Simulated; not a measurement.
System: CHCl2F, charge 0, singlet. CHCl2F (SMILES FC(Cl)Cl).
B3LYP-D3(BJ)/def2-TZVP minimum from the program:
```
C
F 1 1.3493
H 1 1.0849 2 109.62
Cl 1 1.7755 3 108.37 2 119.30
Cl 1 1.7755 3 108.37 2 -119.30
```

Total energies in hartree. Open shells are spin-unrestricted; no spin-orbit coupling. Correlated methods leave the cores frozen. No relativity. Where a partner has so few electrons that a lower coupled-cluster level is exact, that level stands in.

| species | HF/cc-pV(T+d)Z | CCSD(T)/cc-pV(T+d)Z | HF/cc-pV(Q+d)Z | CCSD(T)/cc-pV(Q+d)Z | CCSD(T)/cc-pV(D+d)Z | CCSDT(Q)/cc-pV(D+d)Z |
|---|---|---|---|---|---|---|
| 1: CHCl2F (SMILES FC(Cl)Cl) | -1056.96455 | -1057.82876 | -1056.98279 | -1057.92004 | -1057.53633 | -1057.53852 |
| 2: F (doublet) | -99.40552 | -99.62036 | -99.41377 | -99.65026 | -99.52757 | -99.52776 |
| 3: C (triplet) | -37.69157 | -37.78076 | -37.69331 | -37.78654 | -37.76038 | -37.76071 |
| 4: Cl (doublet) | -459.48556 | -459.67356 | -459.48916 | -459.69449 | -459.60403 | -459.60445 |
| 5: H (doublet) | -0.49981 | -0.49981 | -0.49995 | -0.49995 | -0.49928 | -0.49928 |

**Question.** Work out the enthalpy of formation at 298 K (by atomisation, with harmonic B3LYP-D3(BJ) thermal terms and the atoms' measured values of the G2/97 table; no spin-orbit terms) in kcal/mol: take Hartree-Fock from cc-pV(Q+d)Z, extrapolate the CCSD(T) correlation energy as X^-3 (X = 3, 4), and add CCSDT(Q) - CCSD(T) in cc-pV(D+d)Z. The further terms named in the bracket sum to +0.49299 hartree. 1 hartree = 627.51 kcal/mol.

**Answer.** 
Species 1: correlation (64·(-0.93725) - 27·(-0.86421))/37 = -0.99055; step -0.00219; E1 = -1056.98279 + (-0.99055) + (-0.00219) = -1057.97553
Species 2: correlation (64·(-0.23649) - 27·(-0.21484))/37 = -0.25229; step -0.00019; E2 = -99.41377 + (-0.25229) + (-0.00019) = -99.66625
Species 3: correlation (64·(-0.09323) - 27·(-0.08919))/37 = -0.09618; step -0.00033; E3 = -37.69331 + (-0.09618) + (-0.00033) = -37.78982
Species 4: correlation (64·(-0.20533) - 27·(-0.18800))/37 = -0.21798; step -0.00042; E4 = -459.48916 + (-0.21798) + (-0.00042) = -459.70756
Species 5: correlation (64·(0.00000) - 27·(0.00000))/37 = 0.00000; step +0.00000; E5 = -0.49995 + (0.00000) + (+0.00000) = -0.49995
+1·E1 -1·E2 -1·E3 -2·E4 -1·E5 +0.49299 = -0.11140 hartree = -69.9 kcal/mol. Measured: -68.0 kcal/mol, -284.5 kJ/mol (Active Thermochemical Tables 1.112 (ions: stationary electron), as tabulated in the package chemicals); atomic spin-orbit terms, which the calculations lack, would raise the computed values. The composite differs from it by -1.9 kcal/mol; core, relativistic and spin-orbit terms are not in it.
